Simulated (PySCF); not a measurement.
C2H4BNO3, singlet, at a GFN2-xTB geometry; PySCF with PBE0/6-31G, IEF-PCM(chloroform).

Input for PySCF:
```python
from pyscf import gto, scf, dft, solvent

mol = gto.M(
    atom='''
B     0.223250    0.500977   -0.298854
N     0.004165    0.106399    1.069495
C    -0.365038   -0.696238    1.866346
O    -0.686419   -1.378879    2.740405
O     0.748323    1.718626   -0.566610
H     0.944831    2.256003    0.198570
O    -0.116377   -0.380706   -1.251785
C     0.047214   -0.128010   -2.633285
H     0.782076   -0.831904   -3.029263
H    -0.913472   -0.294032   -3.123950
H     0.383888    0.893409   -2.811991
''',
    basis='6-31g',
    charge=0,
    spin=0,
    verbose=3,
)

mf = dft.RKS(mol)
mf.xc = 'pbe0'
mf = mf.PCM()
mf.with_solvent.method = 'IEF-PCM'
mf.with_solvent.eps = 4.7113
mf.with_solvent.lebedev_order = 41
mf.kernel()
mf.analyze()
```

What the program printed (banner, timings and long lists left out; the charges that `analyze()` heads "Mulliken" are taken in meta-Löwdin orthogonalised orbitals and differ from plain Mulliken charges):

```
WARN: PCM is an experimental feature. It is still in testing.
Features and APIs may be changed in the future.

converged SCF energy = -383.47085095481
**** MO energy ****
MO #1   energy= -19.2830117046853  occ= 2
MO #2   energy= -19.2416622818202  occ= 2
MO #3   energy= -19.2407561736449  occ= 2
MO #4   energy= -14.4199303295134  occ= 2
MO #5   energy= -10.3893086925291  occ= 2
MO #6   energy= -10.2739139174225  occ= 2
MO #7   energy= -6.87480257303712  occ= 2
MO #8   energy= -1.17966033491524  occ= 2
MO #9   energy= -1.09792034736622  occ= 2
MO #10  energy= -1.06575325480686  occ= 2
MO #11  energy= -0.986657520231665 occ= 2
MO #12  energy= -0.734381278410041 occ= 2
MO #13  energy= -0.639651845281175 occ= 2
MO #14  energy= -0.596787749368278 occ= 2
MO #15  energy= -0.531765647903355 occ= 2
MO #16  energy= -0.520702193987892 occ= 2
MO #17  energy= -0.502965488953141 occ= 2
MO #18  energy= -0.493352003517911 occ= 2
MO #19  energy= -0.478238003426924 occ= 2
MO #20  energy= -0.456016550445975 occ= 2
MO #21  energy= -0.400283840367221 occ= 2
MO #22  energy= -0.391347185905632 occ= 2
MO #23  energy= -0.341498577288819 occ= 2
MO #24  energy= -0.326482656249908 occ= 2
MO #25  energy= -0.319402148038146 occ= 2
MO #26  energy= -0.307161857907643 occ= 2
MO #27  energy= 0.0153962424340919 occ= 0
MO #28  energy= 0.0412437718474639 occ= 0
MO #29  energy= 0.0960115071969787 occ= 0
MO #30  energy= 0.135442172874612  occ= 0
MO #31  energy= 0.1441800665228    occ= 0
MO #32  energy= 0.146042991460125  occ= 0
MO #33  energy= 0.170827236741647  occ= 0
MO #34  energy= 0.185588518009177  occ= 0
 ** Mulliken atomic charges  **
charge of    0B =      0.39872
charge of    1N =     -0.27583
charge of    2C =      0.43741
charge of    3O =     -0.32722
charge of    4O =     -0.49110
charge of    5H =      0.36671
charge of    6O =     -0.36192
charge of    7C =     -0.14233
charge of    8H =      0.13221
charge of    9H =      0.13370
charge of   10H =      0.12965
Dipole moment(X, Y, Z, Debye):  1.03636,  2.24570, -2.10823
```
